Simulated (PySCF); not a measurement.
CH4MgO2, SMILES C[O][Mg][OH]. Heavy atoms are numbered as in [Mg:1]([OH:2])[O:4][CH3:5]. Hydrogens are named by the atom that carries them.

Geometry: B3LYP-D3(BJ)/def2-SVP. The values are those of a single conformer.

Computed with r2SCAN/def2-TZVPD in PySCF.

Mulliken values depend strongly on the basis, most of all with diffuse functions as here. ESP charges are fitted to the potential on shells at 1.4 to 2.0 van der Waals radii. Atomic charges (e), one atom of each kind:

| atom | ESP fit | IAO | Mulliken | meta-Löwdin |
|---|---|---|---|---|
| Mg1 | 1.28 | 1.75 | 1.20 | ? |
| O2 (OH) | -1.21 | -1.25 | -0.68 | -1.18 |
| H on O2 | 0.51 | 0.37 | 0.19 | 0.34 |
| O4 | -0.60 | -1.04 | -0.77 | ? |
| C5 (CH3) | -0.31 | -0.17 | -0.39 | -0.10 |
| H on C5 | 0.11 | 0.11 | 0.15 | ? |

**Question.** What belongs in the gaps? (Estimate from the structure and the level; the computed values follow.)

**Answer.** 
- Mg1, meta-Löwdin: 1.66
- O4, meta-Löwdin: -0.99
- H on C5, meta-Löwdin: 0.09
